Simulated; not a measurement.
A set of 12 reactions (redistribution), with CCSD(T)/CBS values in kJ/mol:

```tsv
reaction	ΔE
`O[SiH2][SiH](O)[SiH3]` + `BNC=C` → `C=C[SiH](O)[SiH2]O` + `BN[SiH3]`	-78.7
`C[Se][GeH3]` + `C[O][Ge]([CH3])([NH2])[Cl]` → `C[O][Ge]([CH3])([Cl])[Se]C` + `[NH2][GeH3]`	10.7
`FB([SiH3])C[SiH3]` + `CNBS` → `CNB(F)[SiH3]` + `[SiH3]CBS`	-16.4
`CCO[Si](C)(OCC)OCC` + `[CH3][Al]([F])[F]` → `CCO[Si](C)(C)OCC` + `CC[O][Al]([F])[F]`	-10.0
`ClBCl` + `C#CB[SiH2]C` → `C#CB(Cl)Cl` + `B[SiH2]C`	24.1
`[BH2][GeH2][CH]=O` + `N=CBN` → `[NH2][GeH2][CH]=O` + `BBC=N`	145.7
`CO[SiH2]S[SiH2]Cl` + `[SiH3]P` → `P[SiH2]Cl` + `CO[SiH2]S[SiH3]`	1.7
`[NH2][GaH][SiH2][SiH3]` + `[Br][SnH3]` → `[SiH3][SiH2][GaH2]` + `[NH2][SnH2][Br]`	62.5
`C[Se][SnH3]` + `N#C[SiH2]CF` → `FC[SiH2][SnH3]` + `C[Se]C#N`	111.9
`CO[CH2][AlH][F]` + `BN(C)[SiH2]C` → `CO[CH2][AlH][CH3]` + `BN(C)[SiH2]F`	47.8
`[BH2][GeH2][CH]=O` + `C=C(Cl)S[SiH3]` → `BSC(=C)Cl` + `O=[CH][GeH2][SiH3]`	-72.6
`[F][In]([F])[Br]` + `[F][Ti]([F])([F])[Br]` → `[F][In]([Br])[Br]` + `[F][Ti]([F])([F])[F]`	-100.3
```

Isolated molecules relaxed with PBE0-D4/def2-TZVP; ΔE leaves out vibrations. CCSD(T)/CBS is the MP2 limit (def2-TZVPP, def2-QZVPP) plus CCSD(T) − MP2 in def2-TZVPP, frozen cores. This one scheme is used for every species. Functionals use def2-TZVPP. B3LYP here is the variant with VWN-RPA as its local correlation; programs differ in this. Elements past krypton have def2 core potentials. For Br, Ga, Ge, In, Se, Sn, Ti outer-core shells are correlated without core-valence functions, which leaves a few kJ/mol of doubt a bond. Scalar relativity is left out up to krypton. One conformer a species, not always the lowest.

Q: Give the mean, mean absolute and largest difference (level minus CCSD(T)/CBS, kJ/mol) for: PBE-D4, PBE0-D4, ωB97X-V, PBE, B3LYP, HF/def2-TZVPP, MP2/def2-TZVPP, SCS-MP2/def2-TZVPP, CCSD/def2-TZVPP, CCSD(T)/def2-TZVPP, HF/def2-QZVPP, MP2/def2-QZVPP, SCS-MP2/def2-QZVPP, CCSD/CBS(def2). (An estimate is asked.)

A: The calculation gave: 
```json
{"level": "PBE-D4", "mean": "0.4", "mean absolute": "6.9", "largest": "33.8"}
{"level": "PBE0-D4", "mean": "-0.2", "mean absolute": "5.5", "largest": "24.6"}
{"level": "ωB97X-V", "mean": "-1.2", "mean absolute": "3.6", "largest": "-9.2"}
{"level": "PBE", "mean": "0.6", "mean absolute": "7.2", "largest": "35.5"}
{"level": "B3LYP", "mean": "0.2", "mean absolute": "4.1", "largest": "13.9"}
{"level": "HF/def2-TZVPP", "mean": "-1.1", "mean absolute": "8.9", "largest": "-20.9"}
{"level": "MP2/def2-TZVPP", "mean": "-1.8", "mean absolute": "2.7", "largest": "-7.6"}
{"level": "SCS-MP2/def2-TZVPP", "mean": "-2.0", "mean absolute": "2.4", "largest": "-9.3"}
{"level": "CCSD/def2-TZVPP", "mean": "-1.5", "mean absolute": "2.4", "largest": "-11.3"}
{"level": "CCSD(T)/def2-TZVPP", "mean": "-1.1", "mean absolute": "1.9", "largest": "-8.6"}
{"level": "HF/def2-QZVPP", "mean": "-1.0", "mean absolute": "9.2", "largest": "-18.7"}
{"level": "MP2/def2-QZVPP", "mean": "-1.1", "mean absolute": "1.9", "largest": "-8.4"}
{"level": "SCS-MP2/def2-QZVPP", "mean": "-1.4", "mean absolute": "2.5", "largest": "-10.3"}
{"level": "CCSD/CBS(def2)", "mean": "-0.4", "mean absolute": "2.0", "largest": "-6.8"}
```

The largest T1 diagnostic in the set is 0.023, for `[F][Ti]([F])([F])[F]` (customary mark 0.02).

CCSD(T)/CBS is a level of theory with its own doubt, and the functionals carry their triple-zeta basis error, so these figures describe this set and don't rank the functionals.

Wall times of runs on species here (4 to 29 atoms): PBE-D4/def2-TZVPP single point (47 runs), 1 to 13 s each on 2 to 5 threads, plus one NVIDIA H100 GPU for 6 of the runs; PBE0-D4/def2-TZVPP single point (47 runs), 1 to 29 s each on 2 to 5 threads, plus one NVIDIA H100 GPU for 6 of the runs; CCSD(T)/def2-QZVPP single point (2 runs), 5 to 16 s each on one NVIDIA H100 GPU, with 2 threads; MP2/def2-QZVPP single point (45 runs), 4.4 to 49 s each on 2 to 5 threads, plus one NVIDIA H100 GPU for 6 of the runs; CCSD(T)/def2-TZVPP single point (47 runs), 3.9 s to 20 min each on 2 to 5 threads, plus one NVIDIA H100 GPU for 6 of the runs; PBE0-D4/def2-TZVP vibrational analysis (32 runs), 13 s to 20 min each on 2 to 4 threads, plus one NVIDIA H100 GPU for one of the runs. They ran on various AMD EPYC, Arm Neoverse and Intel Xeon processors (where recorded). Some hosts and some GPUs were shared with other jobs. The program was a development build.
